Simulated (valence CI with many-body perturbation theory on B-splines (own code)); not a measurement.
# Pt⁵⁵⁺: what the settings do

Calculated by valence CI with perturbative core correlation (CI+MBPT): five valence electrons over a frozen Dirac-Fock core [Ar], radial functions for each j: 6 s, 6 p, 5 d, 5 f, 1 g, with the one-electron correlation potential Σ1 (screened to all orders), the two-electron term Σ2, the three-electron term Σ3, Breit, model QED; selected single and double excitations, second order for the rest, scaled by the run's own slope (own B-spline code, finite nucleus).

No measured spectrum was set against this ion. As an estimate, large intervals hold to a few tenths of a per cent, small ones and those within an open d or f shell to about a per cent. Among the levels kept, up to 420 cm⁻¹ of a level comes from second order outside the variational space, and about a tenth of that is noise between levels of different J, which matters for small intervals. Only levels of the ground parity were solved; by the run's estimate the other parity begins above the list, which can be wrong where configurations are misplaced.

The reference run has the lowest level (3d3/2^4 3d5/2) J=5/2 and an ionisation energy of 5409.94 eV. Its largest variational space holds 10000 state functions.

Levels are named by their leading jj configuration (3d3/2^4 stands for four electrons in 3d with j = 3/2), which in mixed levels can hold well under half, so a name can repeat and another be missing. Letters in brackets count levels of one name in rising energy.

Changed runs:
A. Davidson tolerance 2e-05 → 0.001; Breit term on → off
B. shift of the energy in Σ1 (hartree) 0 → 40
C. scale of Σ2 1 → 1.2; Breit term on → off; QED terms on → off
D. closed core [Ar] → [Ar] 3d1 (bad on purpose)

Excitation energies of the reference run in cm⁻¹, and shifts in cm⁻¹:

```csv
Level,Reference,A,B,C
(3d3/2^3 3d5/2^2) J=5/2 [a],627584,+15201,+1623,+14541
(3d3/2^3 3d5/2^2) J=7/2 [a],726035,+22092,+1605,+21076
(3d3/2^3 3d5/2^2) J=11/2,735341,+36630,+1608,+36302
(3d3/2^3 3d5/2^2) J=3/2 [a],743826,+13265,+1610,+11807
(3d3/2^3 3d5/2^2) J=9/2,785905,+28258,+1620,+27232
(3d3/2^3 3d5/2^2) J=5/2 [b],820432,+21825,+1634,+20003
(3d3/2^3 3d5/2^2) J=1/2,856743,+15802,+1680,+13597
(3d3/2^3 3d5/2^2) J=7/2 [b],857681,+22479,+1616,+20745
(3d3/2^3 3d5/2^2) J=3/2 [b],1012900,+12466,+1693,+9876
(3d3/2^2 3d5/2^3) J=5/2 [a],1343680,+29963,+3206,+28054
(3d3/2^2 3d5/2^3) J=7/2 [a],1419950,+37894,+3228,+35704
(3d3/2^2 3d5/2^3) J=11/2,1421430,+51562,+3228,+50197
Ionisation energy (eV),5409.94,+2.52,+0.15,+4.68
```

Run D: It gave no result: the perturbation theory needs a core of closed shells. The program said: "the core must hold closed shells only".

Timing: 4 of the runs behind this needed 23 to 29 s of wall time each, on one thread of Intel Xeon Platinum 8375C (Ice Lake). The hosts were shared with other jobs.
